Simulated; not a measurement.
Starting geometry of a relaxation: C3H6Al2 (intended: SMILES [AlH2][C]1=C[C@@H]1[AlH2]), H9 moved onto C3.

```xyz
11

Al     2.3465    -0.2208     0.0730
C      0.4005    -0.5031     0.1192
C     -0.7963    -1.1366    -0.4021
C     -0.8575    -0.2482     0.6778
Al    -1.5962     1.5340     0.1820
H      3.2365    -0.9773    -1.0158
H      3.0314     0.7713     1.1200
H     -1.2805    -1.8054    -1.1049
H     -0.7034    -1.8971     0.4149
H     -0.6050     2.7192    -0.2212
H     -3.1759     1.7639     0.1572
```
Charge 0, spin multiplicity 1.

**Question.** Where does a relaxation with PBE0/def2-TZVP, restricted as run take it?

**Answer.** After 39 energy evaluations the energy has fallen by 3.66 eV and it keeps the bonding that the shown geometry already has, SMILES [AlH2][C]1C[C]1[AlH2] (connectivity only: the two Al-bearing carbons share a double bond). This is not the intended bonding. The end point (Cs): minimum.

Final geometry:
```xyz
11

Al     2.3976    -0.3342    -0.0079
C      0.4826    -0.3483     0.0032
C     -0.6470    -1.3717     0.0232
C     -0.7514     0.1191     0.0024
Al    -1.7765     1.7398    -0.0159
H      3.1584    -0.3995    -1.3953
H      3.1746    -0.3592     1.3717
H     -0.8555    -1.9421    -0.8807
H     -0.8468    -1.9158     0.9451
H     -0.9764     3.1095    -0.0319
H     -3.3597     1.7023    -0.0136
```

The intended structure (SMILES [AlH2][C]1=C[C@@H]1[AlH2]) lies 0.44 eV higher at this level. The multiplicity was held at 1; other spin states were not compared, and one may lie lower. Bonds are judged by distance (1.2 times the sum of covalent radii, 1.32 for bridging hydrogen, 1.5 where pieces are held stiffly; atoms across a flat four-ring of two O, N, S or halogen bridges, and doubly bridged s-block atoms, are not joined).
